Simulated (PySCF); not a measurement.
Compound: C3H6BBr.
SMILES: `C=CCBBr`

Jobs on this species (11 atoms, 64 electrons) with PySCF (density fitting). Hardware of each: an Arm Neoverse V1 with one thread, on a shared host. Times come from a shared host and carry two figures at best. Peak memory is the resident size of the whole Python process, interpreter and libraries included.

```csv
level and settings,work,basis functions,SCF cycles,wall time,peak memory
"delta-SCF UKS PBE0, pcX-2 on the ionised atom, pcseg-1 elsewhere, spin-free X2C","ΔSCF core ionisation, 4 holes",144,?,?,?
"delta-SCF UKS HF, pcX-2 on the ionised atom, pcseg-1 elsewhere, spin-free X2C","ΔSCF core ionisation, 4 holes",144,80,27 s,0.57 GiB
"delta-SCF UKS SCAN, pcX-2 on the ionised atom, pcseg-1 elsewhere, non-relativistic","ΔSCF core ionisation, 4 holes",144,82,29 s,0.57 GiB
"delta-SCF UKS B3LYP, pcX-2 on the ionised atom, pcseg-1 elsewhere, spin-free X2C","ΔSCF core ionisation, 4 holes",144,66,36 s,0.61 GiB
"delta-SCF UKS SCAN, pcX-2 on the ionised atom, pcseg-1 elsewhere, spin-free X2C","ΔSCF core ionisation, 4 holes",144,83,31 s,0.46 GiB
"delta-SCF UKS SCAN, def2-TZVP on the ionised atom, pcseg-1 elsewhere, spin-free X2C","ΔSCF core ionisation, 4 holes",130,81,29 s,0.57 GiB
"delta-SCF UKS PBE, pcX-2 on the ionised atom, pcseg-1 elsewhere, spin-free X2C","ΔSCF core ionisation, 4 holes",144,70,17 s,0.57 GiB
"delta-SCF UKS SCAN, pcX-1 on the ionised atom, pcseg-1 elsewhere, spin-free X2C","ΔSCF core ionisation, 4 holes",123,81,25 s,0.57 GiB
"PBE0-D3(BJ)/def2-SVP, grid level 1",geometry optimisation from a GFN2-xTB start shaken at random,118,38,37 s,0.50 GiB
```

Task: Fill in the missing figures.

Result: 
- delta-SCF UKS PBE0, pcX-2 on the ionised atom, pcseg-1 elsewhere, spin-free X2C; ΔSCF core ionisation, 4 holes: 38 s, 0.61 GiB, 66 SCF cycles

Task: What do all jobs in the table cost together?

Result: About 4.5 min; the longest takes about 14 % of that, and about 2.2 times as long as the shortest.
